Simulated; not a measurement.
Results of a calculation; reference values are marked as such.
All-electron atom: Rn3+ in [Xe] 4f14 5d10 6s1.5 6p3.5 (fractional occupations, a model configuration).

Code: a radial shooting solver on a logarithmic mesh with Libxc functionals. Model: scalar-relativistic Kohn-Sham, PBE, spin-polarised, spherical densities, point nucleus; open shells are filled with parallel spins first (spin-orbit coupling, left out, can overturn this in heavy ions).

Energy parts (eV):
total: -640939.49
kinetic: 735631.11
electron-nucleus: -1606072.35
Hartree: 240891.67
exchange-correlation: -11389.93

Orbitals (lengths in bohr, moments of r in powers of bohr; <r^-3> diverges for s and p1/2; r(max) is where P^2 peaks):
\begin{tabular}{lrrrr}
orbital & occ. & eigenvalue (eV) & r(max) & <r^-3> \\ \hline
1s up & 1 & -98685.53 & 0.009115 & - \\
1s down & 1 & -98685.44 & 0.009115 & - \\
2s up & 1 & -17996.49 & 0.05338 & - \\
2s down & 1 & -17996.45 & 0.05338 & - \\
2p up & 3 & -15257.86 & 0.04490 & 35870 \\
2p down & 3 & -15257.80 & 0.04490 & 35870 \\
3s up & 1 & -4438.105 & 0.1507 & - \\
3s down & 1 & -4438.048 & 0.1507 & - \\
3p up & 3 & -3664.087 & 0.1519 & 8476 \\
3p down & 3 & -3664.025 & 0.1519 & 8475 \\
3d up & 5 & -2924.437 & 0.1239 & 995.1 \\
3d down & 5 & -2924.379 & 0.1239 & 995.1 \\
4s up & 1 & -1082.736 & 0.3373 & - \\
4s down & 1 & -1082.643 & 0.3373 & - \\
4p up & 3 & -829.4273 & 0.3577 & 2143 \\
4p down & 3 & -829.3269 & 0.3577 & 2143 \\
4d up & 5 & -551.7200 & 0.3622 & 225.4 \\
4d down & 5 & -551.6067 & 0.3622 & 225.5 \\
4f up & 7 & -249.0548 & 0.3207 & 47.99 \\
4f down & 7 & -248.9306 & 0.3207 & 48.00 \\
5s up & 1 & -233.9073 & 0.7194 & - \\
5s down & 1 & -233.6496 & 0.7195 & - \\
5p up & 3 & -159.9792 & 0.8004 & 446.6 \\
5p down & 3 & -159.7008 & 0.8007 & 447.1 \\
5d up & 5 & -78.3325 & 0.9341 & 34.68 \\
5d down & 5 & -77.7410 & 0.9328 & 35.16 \\
6s up & 1 & -52.4295 & 1.620 & - \\
6s down & 0.5 & -50.0889 & 1.603 & - \\
6p up & 3 & -36.0157 & 1.938 & 66.71 \\
6p down & 0.5 & -33.4938 & 1.931 & 66.32 \\
\end{tabular}

The highest occupied level is 6p down at -33.494 eV. Spin moment in Bohr magnetons: 3.

The run behind this took 0.32 s of wall time on one thread (processor not recorded).
